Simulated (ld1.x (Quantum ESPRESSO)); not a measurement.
## As: excitation energies, all-electron against PAW

| Item | Value |
| --- | --- |
| Element | As (Z = 33) |
| Generator | ld1.x (Quantum ESPRESSO) 7.5 |
| Type | PAW |
| Functional | LDA (PZ) |
| Relativity | scalar-relativistic |
| Frozen core | [Ne] |
| Valence charge | 23 |
| Reference configuration | 3s2 3p6 3d10 4s2 4p3 |
| Partial waves | 3s (bound): rcut 0.80, rcutus 1.00 bohr; 4s (bound): rcut 0.80, rcutus 1.00 bohr; 3p (bound): rcut 0.90, rcutus 0.95 bohr; 4p (bound): rcut 0.90, rcutus 0.95 bohr; 3d (bound): rcut 0.70, rcutus 0.85 bohr; 3d channel at -2.6 Ry: rcut 0.70, rcutus 0.85 bohr |
| Local potential | all-electron potential smoothed inside 0.75 bohr (lloc = -1) |
| Core correction | Bessel-smoothed model core, default radius (core density twice the valence density) |
| Augmentation charge | PSQ, inside the norm-conserving radii |

Energies are relative to the spin-unpolarised reference configuration 3s2 3p6 3d10 4s2 4p3; without spin polarisation the order of configurations can differ from experiment. Spin-polarised rows fill each open shell by Hund’s rule, majority spin first. The frozen-core shift is the all-electron ΔE with the core orbitals held at their reference shape minus the fully relaxed ΔE.

Its overlap operator is not positive definite in a basis up to 400 Ry (lowest eigenvalue p -0.39), so the file is unfit for use: the generalised eigenproblem breaks down once the basis is large enough, and its test numbers describe a broken file.

| valence configuration | charge | ΔE all-electron (eV) | error AE − PS (meV) | frozen-core shift (meV) |
| --- | --- | --- | --- | --- |
| 3s2 3p6 3d10 4s2 4p2 | +1 | 9.325 | -2.5 | +0.7 |
| 3s2 3p6 3d10 4s2 4p1 | +2 | 27.488 | -8.7 | +2.1 |
| 3s2 3p6 3d10 4s2 4p0 | +3 | 55.528 | -20 | +4.5 |
| 3s2 3p6 3d10 4s0 4p5 | 0 | 19.206 | -6.6 | +0.7 |
| 3s1 3p6 3d10 4s2 4p3 | +1 | 200.481 | -148 | +28 |
| 3s2 3p6 3d9 4s2 4p3 | +1 | 51.093 | -103 | -10 |
| 3s2 3p6 3d10 4s1 4p4 | 0 | 9.483 | -3.5 | +0.4 |
| 3s2 3p6 3d10 4s2 4p3 (spin-polarised) | 0 | -1.324 | +0.7 | -0.1 |
| 3s2 3p6 3d10 4s2 4p2 (spin-polarised) | +1 | 8.597 | -2.0 | +0.6 |

Levels in the configuration 3s2 3p6 3d9 4s2 4p3:

```tsv
level	all-electron (eV)	pseudo (eV)
3s	-211.225	-211.298
3p	-154.909	-154.982
3d	-61.914	-61.988
4s	-26.364	-26.374
4p	-15.390	-15.391
```

A variational frozen-core shift is positive and of second order in the change. This column holds negative values, so the frozen-core run of ld1.x carries numerical noise or an error of first order here, and the column gives no more than the rough size of the effect.

The ghost test of this file was not conclusive.

Timing: the run behind this took 4.3 s of wall time on one thread (processor not recorded).
